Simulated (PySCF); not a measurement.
CaF2, charge +1, doublet, at a GFN2-xTB geometry (such geometries of metal compounds can be far from the true shape) (a state made from the parent by changing its charge; the spin is typed, not shown lowest).

Input for PySCF:
```python
from pyscf import gto, scf, dft

mol = gto.M(
    atom='''
Ca    0.616942   -0.101181   -0.231655
F    -0.865299    1.211631   -0.701577
F    -0.505683   -0.986784    1.216365
''',
    basis='6-31g',
    charge=1,
    spin=1,
    verbose=4,
)

mf = dft.UKS(mol)
mf.xc = 'b3lyp'
mf.kernel()
mf.analyze()
```

Question: What HOMO energy does PySCF with B3LYP/6-31G give?

Answer: -13.87 eV

Question: Estimate the total energy that B3LYP/6-31G returns for this input.

Answer: -876.8921 Eh

Question: What is the computed number of basis functions (B3LYP/6-31G)?

Answer: 35

These values belong to the state on which the SCF converged, which isn't shown to be the lowest.
